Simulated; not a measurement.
Results of a calculation; reference values are marked as such.
All-electron atom: At66+ in [Ar] 3d1 (the NIST ground configuration). Level of theory: Dirac Kohn-Sham, BLYP, spin-unpolarised, spherical densities, finite nucleus; open shells fill j = l - 1/2 first; Fermi nuclear charge, rms radius 5.5391 fm (a radial shooting solver on a logarithmic mesh with Libxc functionals).

Spin-orbit splittings of the eigenvalues, e(l+1/2) - e(l-1/2), with zeta = 2 splitting/(2l+1) and mean radii in bohr:

shell  occ.  splitting (eV)  zeta (eV)  <r> j=l-1/2  <r> j=l+1/2
2p        6            2638       1759      0.05156      0.06063
3p        6           686.1      457.4       0.1461       0.1601
3d        1           153.7      61.46       0.1367       0.1410
4p        0           258.5      172.3       0.2905       0.3106

Run time: the calculation behind this needed 0.07 s of wall time on one thread (processor not recorded).
